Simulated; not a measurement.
Coupled-cluster diagnostics for Co₂S₂.

Geometry of the singlet (r2SCAN-D4/def2-SVP):

Cartesian coordinates in Å:
```
Co -0.068 0.960 -0.630
Co -0.842 -0.694 0.367
S 0.583 -0.971 -1.160
S 0.327 0.705 1.423
```

Correlated methods freeze 20 core orbitals; core or outer-core shells of Co are correlated, in sets that lack core-valence functions. Another isomer (quintet) lies 3.09 eV lower at PBE0-D4/def2-TZVP; other spin states weren't run for this one.

Problem. Estimate the CCSD(T) correlation energy, the shares of MP2 and (T), T1 and the reference's ⟨S²⟩ for: charge 0, singlet, own geometry in def2-TZVPP; and the rough time on 4 threads of AMD EPYC 7R43 on a shared host.

Solution. 
```
                          state       basis  correlation (eV)  MP2 share (%)  (T) share (%)     T1  ⟨S²⟩ (pure)  wall time                                                    remarks
charge 0, singlet, own geometry  def2-TZVPP           -56.919           93.1           10.8  0.151  0.00 (0.00)    7.1 min  flagged by the program, large T1, restricted SCF unstable
```
Customary marks for T1 are 0.02 (closed shells), 0.045 (open shells) and about 0.05 (3d metals). T1 exceeds 0.02 in 1 of 1 rows and 0.045 in 1; the higher it lies, the less the single-reference result can be trusted.
